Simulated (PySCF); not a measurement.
**Electronic structure of Cf²⁺ (californium, charge +2) at the PW91 level**

Configuration: [Rn] 5f10, one real determinant. Computed with PySCF 2.14 in cc-pVDZ-X2C, with the spin-free X2C one-electron Hamiltonian (Gaussian nucleus).

```json
{
 "Total energy": "-32947.73 hartree",
 "One-electron energy": "-44581.42 hartree",
 "Hartree (Coulomb) energy": "12185.59 hartree",
 "Exchange-correlation energy": "-551.90 hartree",
 "⟨S²⟩": "6.0021",
 "⟨L²⟩": "34.008",
 "Sum of ⟨r⟩": "50.09 bohr",
 "Sum of ⟨r²⟩": "54.00 bohr²",
 "Traceless quadrupole moment −½Σ⟨3z² − r²⟩ along its main axis": "-0.135 e·bohr²",
 "Langevin diamagnetic susceptibility": "-42.8 ×10⁻⁶ cm³/mol",
 "Time after the integrals": "roughly 6 core-seconds"
}
```

| shell | electrons | mean orbital energy (hartree) | spread (hartree) | rms radius, mean of both spins (bohr) |
| --- | --- | --- | --- | --- |
| 1s α | 1 | -4951.02529 | 0 | 0.0138 |
| 1s β | 1 | -4951.02511 | 0 | 0.0138 |
| 2s α | 1 | -948.81819 | 0 | 0.0561 |
| 2s β | 1 | -948.81724 | 0 | 0.0561 |
| 2p α | 3 | -778.45843 | 0.00091 | 0.0538 |
| 2p β | 3 | -778.45749 | 0.00085 | 0.0538 |
| 3s α | 1 | -244.80929 | 0 | 0.143 |
| 3s β | 1 | -244.79106 | 0 | 0.143 |
| 3p α | 3 | -197.96257 | 0.00428 | 0.150 |
| 3p β | 3 | -197.94343 | 0.00322 | 0.150 |
| 3d α | 5 | -157.64321 | 0.00549 | 0.138 |
| 3d β | 5 | -157.62784 | 0.00300 | 0.138 |
| 4s α | 1 | -64.98312 | 0 | 0.307 |
| 4s β | 1 | -64.97092 | 0 | 0.307 |
| 4p α | 3 | -49.59845 | 0.00676 | 0.333 |
| 4p β | 3 | -49.58798 | 0.00618 | 0.333 |
| 4d α | 5 | -34.43522 | 0.00968 | 0.348 |
| 4d β | 5 | -34.42365 | 0.00781 | 0.348 |
| 4f α | 7 | -19.40770 | 0.01313 | 0.341 |
| 4f β | 7 | -19.38975 | 0.01262 | 0.341 |
| 5s α | 1 | -15.20079 | 0 | 0.625 |
| 5s β | 1 | -15.14194 | 0 | 0.625 |
| 5p α | 3 | -10.26922 | 0.01383 | 0.704 |
| 5p β | 3 | -10.19466 | 0.00925 | 0.704 |
| 5d α | 5 | -5.18236 | 0.02359 | 0.825 |
| 5d β | 5 | -5.09402 | 0.00878 | 0.825 |
| 6s α | 1 | -2.60079 | 0 | 1.38 |
| 6s β | 1 | -2.52134 | 0 | 1.38 |
| 6p α | 3 | -1.44778 | 0.00892 | 1.74 |
| 6p β | 3 | -1.39025 | 0.00496 | 1.74 |
| 5f α | 7 | -0.70232 | 0.03304 | 1.32 |
| 5f β | 3 | -0.63678 | 0.00667 | 1.32 |

⟨L²⟩ = 34.01 against 42 for a pure I term, so this real determinant mixes terms. Spin-orbit coupling, absent here, splits the open shell strongly.

Densities and radii are taken from the X2C orbitals without a picture-change correction, which distorts them close to the nucleus.
